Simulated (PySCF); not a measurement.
Positional isomers: quinoline boryl. Isolated molecules, 0 K electronic values unless said otherwise. One relaxed conformer stands for each flexible species; it need not be the lowest. Strings in code marks are SMILES.

The T1 excitation (TDA) from two functionals at the same geometries (B3LYP-D3(BJ)/def2-SVP), both in PySCF: PBE-D3(BJ)/def2-TZVP and B3LYP-D3(BJ)/def2-TZVP. B3LYP has the VWN-RPA correlation part, as in Gaussian. Excitations are Tamm–Dancoff values on a coarser integration grid. The basis has no diffuse functions, so Rydberg states are missing or too high.

```
species                PBE-D3(BJ)/def2-TZVP (eV)  B3LYP-D3(BJ)/def2-TZVP (eV)
---------------------  -------------------------  ---------------------------
`Bc1ccc2ccccc2n1`                           2.23                         2.70
`n1cccc2c1cc(cc2)B`                         2.65                         2.80
`n1c2c(ccc1)cc(B)cc2`                       2.67                         2.83
`c1ccc(c2c1cccn2)B`                         2.60                         2.86
`Bc1cccc2ncccc12`                           2.67                         2.79
`Bc1cnc2ccccc2c1`                           2.59                         2.85
```

Over these rows, drawn at random from the members with no instability flagged (it was tested for open shells, ions and some series alone), PBE minus B3LYP-D3(BJ): mean -0.24 eV, from -0.48 eV to -0.12 eV.
